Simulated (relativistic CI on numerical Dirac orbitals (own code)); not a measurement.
Method of calculation: Dirac-Coulomb-Breit CI, KLI orbitals optimised for each configuration, a model potential for QED, unscaled Slater integrals (own radial code, finite nucleus).

Configuration list (outside the closed core [Kr] 4d10 4f14): 5s2 5p6 5d10, 5s2 5p6 5d9 5f, 5s2 5p6 5d9 6s, 5s2 5p6 5d9 5g, 5s2 5p5 5d10 5f, 5s2 5p6 5d9 6p, 5s2 5p5 5d10 5g, 5s 5p6 5d10 5f, 5s2 5p6 5d9 6d, 5s2 5p5 5d10 6s, 5s 5p6 5d10 5g, 5s2 5p6 5d9 6f, 5s2 5p6 5d9 7s, 5s2 5p5 5d10 6p, 5s2 5p6 5d9 7p, 5s2 5p6 5d9 6g, 5p6 5d10 5f2, 5p6 5d9 5f3, 5p6 5d9 5f2 6s, 5p6 5d9 5f2 5g, 5p5 5d10 5f3, 5p6 5d9 5f2 6p, 5p5 5d10 5f2 5g. Double excitations out of closed p, d and f shells are left out; levels of such configurations are missing from the list, as are those of other unlisted configurations, and high levels can miss mixing partners. These lack a partner that the ground configuration has and come out too high: 5s2 5p6 5d9 6d, 5s2 5p5 5d10 6s, 5s2 5p6 5d9 6f, 5s2 5p6 5d9 7s, 5s2 5p5 5d10 6p.

At this charge energies of transitions that change n are usually good to better than 1 %, and those within a shell (Δn = 0) to a few per cent.

Outline of the computed level scheme of Ts XL. Lowest level of each configuration: 5s2 5p6 5d10 1S_0 at 0.000 eV; 5s2 5p6 5d9 5f 3P°_0 at 219.002 eV; 5s2 5p6 5d9 6s 3D_3 at 274.134 eV; 5s2 5p6 5d9 6p 3P°_2 at 334.228 eV; 5s2 5p5 5d10 5f 3D_1 at 456.795 eV; 5s2 5p6 5d9 5g 1F_3 at 474.669 eV.

Some strong electric-dipole decays among the lowest 45 levels: 5s2 5p6 5d9 5f 1P°_1 → 5s2 5p6 5d10 1S_0 (1.3e+13 s⁻¹); 5s2 5p6 5d9 6p 1P°_1 → 5s2 5p6 5d10 1S_0 (4.5e+12 s⁻¹); 5s2 5p6 5d9 6p 3D°_1 → 5s2 5p6 5d10 1S_0 (4.3e+12 s⁻¹); 5s2 5p6 5d9 5g 3I_6 → 5s2 5p6 5d9 5f 3H°_5 (1.7e+12 s⁻¹); 5s2 5p6 5d9 5g 3I_7 → 5s2 5p6 5d9 5f 3H°_6 (1.6e+12 s⁻¹); 5s2 5p6 5d9 5g 3H_6 → 5s2 5p6 5d9 5f 3G°_5 (1.5e+12 s⁻¹); 5s2 5p6 5d9 5g 1H_5 → 5s2 5p6 5d9 5f 3G°_4 (1.4e+12 s⁻¹); 5s2 5p5 5d10 5f 3G_4 → 5s2 5p6 5d9 5f 3H°_5 (1.2e+12 s⁻¹).

LS names give the leading component of a level, which can be under half, so a name can repeat, a term be missing and a line seem to break the LS rules.

The calculation behind this took 6.3 s of wall time on one thread of AMD EPYC 7R43 (Zen 3). The host was shared with other jobs.
